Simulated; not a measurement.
The numbers below are computed, except where a source is named.
All-electron atom: Ru in [Kr] 4d6.5 5s1.5 (fractional occupations, a model configuration). Code: a radial shooting solver on a logarithmic mesh with Libxc functionals. Model: scalar-relativistic Kohn-Sham, r2SCAN, spin-polarised, spherical densities, finite nucleus; open shells are filled with parallel spins first (spin-orbit coupling, left out, can overturn this in heavy ions); meta-GGA in the generalised Kohn-Sham scheme; Fermi nuclear charge, rms radius 4.4809 fm.

Normalised radial functions P(r) = r R(r), r in bohr:

r	4s down	4p down
0.001539	0.0571	0.0013
0.002053	0.0733	0.0021
0.00276	0.0938	0.0036
0.003711	0.1187	0.0061
0.00495	0.1469	0.0102
0.006655	0.1787	0.0172
0.008947	0.2103	0.0287
0.01203	0.2360	0.0473
0.01604	0.2460	0.0754
0.02157	0.2273	0.1182
0.029	0.1633	0.1774
0.03868	0.0463	0.2487
0.05201	-0.1246	0.3229
0.06992	-0.3051	0.3673
0.09326	-0.4060	0.3344
0.1254	-0.3248	0.1730
0.1686	-0.0085	-0.1196
0.2266	0.4162	-0.4385
0.3023	0.6304	-0.5695
0.4064	0.3612	-0.3314
0.5464	-0.3347	0.2456
0.7288	-0.9781	0.8301
0.9798	-1.1404	1.0756
1.317	-0.8026	0.8735
1.757	-0.3705	0.4905
2.362	-0.1043	0.1842
3.176	-0.0170	0.0449
4.27	-0.0015	0.0066
5.695	-0.0001	0.0006
7.657	0.0000	0.0000
10.29	0.0000	0.0000

4s down: eigenvalue -78.433 eV, 3 radial nodes at r = 0.0422, 0.170, 0.480 bohr, <r> = 1.02 bohr, 90 % of the charge inside 1.48 bohr. 4p down: eigenvalue -47.494 eV, 2 radial nodes at r = 0.151, 0.488 bohr, <r> = 1.12 bohr, 90 % of the charge inside 1.67 bohr.

Run time: the run behind this needed 0.21 s (wall time) on one thread (processor not recorded).
